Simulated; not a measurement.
Two isomers of CH5AlO2Si: A = `[OH][Al]1[CH2][SiH]1O`, B = `O=[C]([SiH3])[AlH][OH]`.

Program: an electronic-structure code. Geometries: PBE0-D4/def2-TZVP. ΔE: electronic, gas phase. CCSD(T)/CBS adds triple-zeta CCSD(T) − MP2 to the extrapolated MP2 energy (def2 sets, frozen cores). DFT in def2-TZVPP. One conformer a species, not always the lowest.

(1) Which is lower in electronic energy at CCSD(T)/CBS, and by how much? (An estimate is asked.)

(2) Give E(B) − E(A) in kJ/mol with B2PLYP, CCSD(T)/def2-SVP, CCSD/def2-TZVPP, MP2/def2-TZVPP, r2SCAN-D4, CCSD(T)/def2-TZVPP, BLYP-D4. (Estimate.)

(3) Does the order hold for the free energy at 298.15 K (harmonic terms from PBE0-D4)? (Estimate.)

Largest T1 diagnostic: 0.016.

## Answers

(1) Computed: A, by 139.5 kJ/mol.

(2) The program gave: B2PLYP 124.9, CCSD(T)/def2-SVP 80.5, CCSD/def2-TZVPP 130.3, MP2/def2-TZVPP 149.0, r2SCAN-D4 145.6, CCSD(T)/def2-TZVPP 131.9, BLYP-D4 99.3. None reverses the order clearly.

(3) Computed: Yes: G(B) − G(A) = +112.4 kJ/mol, for one conformer each. Modes under 60 cm⁻¹, often nearly free rotors, make the harmonic entropy too high.

From PBE to PBE0 (25 % exact exchange), in def2-TZVPP and without D4, E(B) − E(A) moves by +12.0 kJ/mol. In def2-TZVPP, CCSD(T) changes the Hartree–Fock value by +37.7 kJ/mol (the triples alone add +1.7 kJ/mol) and MP2 changes it by +54.8 kJ/mol.

Wall times of runs on species here (10 atoms): BLYP-D4/def2-TZVPP single point (2 runs), 1.1 to 1.4 s each; CCSD(T)/def2-SVP single point (2 runs), 1.9 to 2.8 s each; PBE0-D4/def2-TZVP relaxation (2 runs), 18 to 25 s each; PBE0-D4/def2-TZVP vibrational analysis (2 runs), 73 to 88 s each. They ran on 4 threads of Intel Xeon 6975P-C or Intel Xeon Platinum 8488C. The hosts were shared, and the program was a development build.
